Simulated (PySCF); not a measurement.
Predicted microwave data (PBE0/pcSseg-1 in PySCF (dipole) on a GFN2-xTB geometry, gas phase) for one isomer of C8H8:

```
Rotational constants : A = 3688, B = 1297, C = 959.8 MHz
Dipole components    : |μa| = 0.33 D, |μb| = 0.16 D, |μc| = 0.00 D
Inertial defect      : 0.00 u·Å²
κ                    : -0.75
```

Question: Which structure is it? (One computed conformer of each.)
A. `[CH:1]#[C:2]/[CH:3]=[C:4]1[CH:5]=[C:6]\1[CH2:7][CH3:8]` with C5–C6–C7–C8 0°
B. `C1=CC(C=C1)C#CC`
C. `[CH:1]#[C:2]/[C:3]([CH:4]=[CH2:5])=[CH:6]\[CH:7]=[CH2:8]` with C2–C3–C4–C5 0°, C3–C6–C7–C8 180°
D. `[CH:1]#[C:2][C@@H:3]1[CH2:4][CH2:5][C@H:6]1[C:7]#[CH:8]` with C2–C3–C4–C5 -130°, C3–C4–C5–C6 12°, C4–C5–C6–C7 -130°, C2–C3–C6–C5 131°

Answer: C. It is C#C/C(C=C)=C\C=C, an asymmetric top, point group Cs. The candidates at the same level (rigid rotor, commonest isotopes):

| SMILES | A (MHz) | B (MHz) | C (MHz) | μa (D) | μb (D) | μc (D) | Δ (u·Å²) | point group | rotor |
| --- | --- | --- | --- | --- | --- | --- | --- | --- | --- |
| C#C/C=C1C=C\1CC | 10292 | 819.2 | 766.0 | 4.14 | 0.52 | 0.00 | -6.26 | Cs | near-prolate asymmetric top |
| C#C[C@@H]1CC[C@H]1C#C | 3252 | 1563 | 1154 | 0.00 | 0.89 | 0.00 | -40.82 | C2 | asymmetric top |
| C#C/C(C=C)=C\C=C | 3688 | 1297 | 959.8 | 0.33 | 0.16 | 0.00 | 0.00 | Cs | asymmetric top |
| CC#CC1C=CC=C1 | 5814 | 1108 | 1032 | 0.44 | 0.02 | 0.04 | -53.25 | – | near-prolate asymmetric top |

`C#C/C=C1C=C\1CC` has A 179 % too high; `C#C[C@@H]1CC[C@H]1C#C` has B 20 % too high; `CC#CC1C=CC=C1` has A 58 % too high. In the right answer the mirror of this Cs structure is the ab plane, so μc vanishes by symmetry. No structure here is proved a minimum.

Cost: 4 timed runs behind this (PBE0/pcSseg-1 NMR shielding; inputs of 16 atoms) took 17 to 40 s of wall time each, on one thread of Arm Neoverse N1 or Arm Neoverse V2 (where recorded). Some hosts were shared with other jobs.
